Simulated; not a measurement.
Program: an electronic-structure code. Geometries: PBE0-D4/def2-TZVP. ΔE: electronic, gas phase. CCSD(T)/CBS adds triple-zeta CCSD(T) − MP2 to the extrapolated MP2 energy (def2 sets, frozen cores). This one scheme is used for every species. Functionals use def2-TZVPP. B3LYP here is the variant with VWN-RPA as its local correlation; programs differ in this. One conformer a species, not always the lowest.

Consider the ligand exchange at the Si–N bond: `C[Si](F)(F)N=C=O` + `CCO` → `CCO[Si](C)(F)F` + `N=C=O`.

`C[Si](F)(F)N=C=O`:

```xyz
10

C     1.194   -0.960    0.551
Si   -0.354   -0.478   -0.295
F    -0.314   -0.883   -1.825
F    -1.601   -1.225    0.334
N    -0.637    1.186   -0.200
C    -1.178    2.246   -0.326
O    -1.667    3.294   -0.425
H     2.049   -0.450    0.102
H     1.355   -2.037    0.474
H     1.151   -0.692    1.609
```

`CCO`:

Z-matrix (Å, degrees):
```
C
C 1 1.513
H 1 1.092 2 110.6
H 1 1.093 2 110.8 3 120.4
H 1 1.095 2 111.1 3 -120.1
O 2 1.413 1 112.9 3 56.8
H 2 1.099 1 110.2 3 -178.8
H 2 1.093 1 110.3 3 -60.9
H 6 0.961 2 108.2 1 58.8
```

`CCO[Si](C)(F)F`:

```xyz
15

C    -0.317    0.442    2.310
C    -0.094   -0.765    1.430
O     0.480   -0.398    0.182
Si   -0.299   -0.015   -1.177
C     0.893    0.244   -2.544
F    -1.347   -1.159   -1.533
F    -1.196    1.283   -0.960
H     0.621    0.975    2.473
H    -1.031    1.132    1.856
H    -0.710    0.130    3.281
H     0.606   -1.460    1.901
H    -1.032   -1.307    1.267
H     0.370    0.515   -3.464
H     1.589    1.047   -2.295
H     1.468   -0.665   -2.728
```

`N=C=O`:

```xyz
4

N    -0.652   -0.274   -0.293
C     0.303    0.385    0.045
O     1.162    1.123    0.297
H    -0.813   -1.234   -0.049
```

(1) Is it downhill or uphill in electronic energy at CCSD(T)/CBS, and by how much? (Estimate.)

(2) What do these levels give: B3LYP-D4, PBE, PBE0, HF/def2-QZVPP, MP2/def2-QZVPP, SCS-MP2/def2-QZVPP? (Estimate.)

Largest T1 diagnostic among the species: 0.018.

## Answers

(1) The calculation gave: Downhill: ΔE = -0.17 eV.

(2) The program gave: B3LYP-D4 -0.19, PBE -0.13, PBE0 -0.12, HF/def2-QZVPP -0.11, MP2/def2-QZVPP -0.15, SCS-MP2/def2-QZVPP -0.15 eV.

In def2-TZVPP, CCSD(T) changes the Hartree–Fock value by −0.07 eV (the triples alone add −0.01 eV) and MP2 changes it by −0.05 eV. The D4 term adds −0.04 eV with B3LYP and −0.03 eV with PBE0; it sums over pairs of atoms, weighted by their polarisabilities, and B3LYP, whose exchange is more repulsive, gets the larger term.

Wall-clock times of runs on species here (4 to 15 atoms): PBE0-D4/def2-TZVPP single point (4 runs), 1.1 to 4.4 s each on 2 to 4 threads, plus one NVIDIA H100 GPU for one of the runs; MP2/def2-QZVPP single point (3 runs), 3.8 to 29 s each on 2 to 4 threads, plus one NVIDIA H100 GPU for one of the runs; PBE0-D4/def2-TZVP relaxation (4 runs), 13 to 94 s each on 2 to 4 threads, plus one NVIDIA H100 GPU for one of the runs; PBE0-D4/def2-TZVP vibrational analysis (3 runs), 16 s to 3.6 min each on 2 to 4 threads. The processor was AMD EPYC 7R13 (where recorded). Some hosts and some GPUs were shared, so the times are rough. The program was a development build.
